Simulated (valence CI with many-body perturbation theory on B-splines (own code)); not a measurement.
**Rn XLVI: magnetic and hyperfine properties of the levels**

Calculated by valence CI with perturbative core correlation (CI+MBPT): five valence electrons over a frozen Dirac-Fock core [Kr], radial functions for each j: 7 s, 7 p, 8 d, 6 f, 4 g, 1 h, with the one-electron correlation potential Σ1, the two-electron term Σ2, the three-electron term Σ3, Breit, model QED; selected CI, second order for the rest, scaled by the run's own slope (own B-spline code, finite nucleus).

No measured spectrum was set against this ion. As an estimate, large intervals hold to a few tenths of a per cent, small ones and those within an open d or f shell to about a per cent. Excitations out of the core, of the other parity, are not computed and may begin above about 164 eV (a cautious bound); beyond it only levels of the ground parity were kept, without lifetimes.

A/g_I is the dipole constant over the nuclear g factor μ/I (μ in nuclear magnetons, uniformly magnetised nucleus), B/Q the quadrupole constant per barn. Both hold the static response of the core; the bare values leave it out. Large factors of s and p1/2 electrons are usually good to 5 to 10 %; those of open d and f shells near neutrality can be off by tens of per cent, and small factors of p3/2, d and f electrons come from cancelling terms and can be off by a factor of two or in sign, in half-filled shells by more. B is blank for J = 1/2, where it vanishes, and for nearly pure S terms. Energies count from the lowest level.

Levels are named by their leading jj configuration (3d3/2^4 stands for four electrons in 3d with j = 3/2), which in mixed levels can hold well under half, so a name can repeat and another be missing. Letters in brackets count levels of one name in rising energy.

```tsv
Level	E (cm⁻¹)	g	A/g_I (MHz)	A/g_I bare	B/Q (MHz/b)	B/Q bare
(4d3/2^4 4d5/2) J=5/2	0	1.266	16500	17300	34900	33600
(4d3/2^3 4d5/2^2) J=5/2 [a]	270900	1.336	9050	10200	12100	11600
(4d3/2^3 4d5/2^2) J=7/2 [a]	316050	1.169	19500	19900	40900	39500
(4d3/2^3 4d5/2^2) J=3/2 [a]	322170	1.144	25800	26100	31500	30400
(4d3/2^3 4d5/2^2) J=11/2	325670	1.100	26200	26300	-3330	-3470
(4d3/2^3 4d5/2^2) J=9/2	343640	1.134	23100	23400	39000	37600
(4d3/2^3 4d5/2^2) J=5/2 [b]	357080	1.127	24100	24400	-2900	-2750
(4d3/2^3 4d5/2^2) J=1/2	370920	1.758	-15800	-12900		
(4d3/2^3 4d5/2^2) J=7/2 [b]	373230	1.067	29000	28900	-45000	-43500
(4d3/2^3 4d5/2^2) J=3/2 [b]	440160	0.801	46600	45400	-42100	-40700
(4d3/2^2 4d5/2^3) J=5/2 [a]	582640	1.326	6200	7250	1960	1900
(4d3/2^2 4d5/2^3) J=7/2 [a]	617110	1.213	16700	17200	-1400	-1360
(4d3/2^2 4d5/2^3) J=11/2	623010	1.094	25400	25500	522	524
(4d3/2^2 4d5/2^3) J=9/2 [a]	628670	1.145	21800	22100	-3320	-3220
(4d3/2^2 4d5/2^3) J=1/2 [a]	642790	0.443	76600	73900		
(4d3/2^2 4d5/2^3) J=13/2	646190	1.071	27500	27500	-16.5	1.21
(4d3/2^2 4d5/2^3) J=3/2 [a]	651100	1.166	21100	21400	553	507
(4d3/2^2 4d5/2^3) J=5/2 [b]	654360	1.020	31100	30900	-3500	-3350
(4d3/2^2 4d5/2^3) J=9/2 [b]	678220	1.106	24800	25000	856	830
(4d3/2^2 4d5/2^3) J=7/2 [b]	685790	0.986	34100	33700	-1590	-1530
(4d3/2^2 4d5/2^3) J=5/2 [c]	691130	1.053	28600	28500	3100	2960
(4d3/2^2 4d5/2^3) J=3/2 [b]	692410	0.863	42700	41800	2850	2810
(4d3/2^2 4d5/2^3) J=1/2 [b]	715620	1.753	-21500	-18600		
(4d3/2^2 4d5/2^3) J=7/2 [c]	719110	1.033	30700	30500	1470	1420
(4d3/2^2 4d5/2^3) J=9/2 [c]	751300	1.104	24900	25100	10000	9720
(4d3/2^2 4d5/2^3) J=3/2 [c]	803750	1.184	19400	19900	-8310	-8070
(4d3/2^2 4d5/2^3) J=5/2 [d]	821040	1.182	19400	19800	7410	7190
(4d3/2 4d5/2^4) J=5/2 [a]	936140	1.248	11000	11700	-14700	-14100
(4d3/2 4d5/2^4) J=7/2 [a]	972200	1.185	18900	19400	-45200	-43700
(4d3/2 4d5/2^4) J=3/2 [a]	982000	1.008	28400	28100	-32800	-31700
(4d3/2 4d5/2^4) J=11/2	982510	1.074	26700	26700	2910	3090
(4d3/2 4d5/2^4) J=9/2	1005600	1.118	23500	23600	-46500	-44900
(4d3/2 4d5/2^4) J=5/2 [b]	1022000	1.110	24000	24100	7400	7140
(4d3/2 4d5/2^4) J=7/2 [b]	1034500	1.020	30300	30000	50900	49200
(4d3/2 4d5/2^4) J=1/2	1057600	1.358	-9000	-7870		
(4d3/2 4d5/2^4) J=3/2 [b]	1121300	0.857	45600	44700	48300	46800
(4d5/2^5) J=5/2	1321400	1.159	18600	18900	-45700	-44000
```

Cost: the calculation behind this took 8.5 min on one thread of Intel Xeon at 2.3 GHz. The host was shared, so the time is rough.
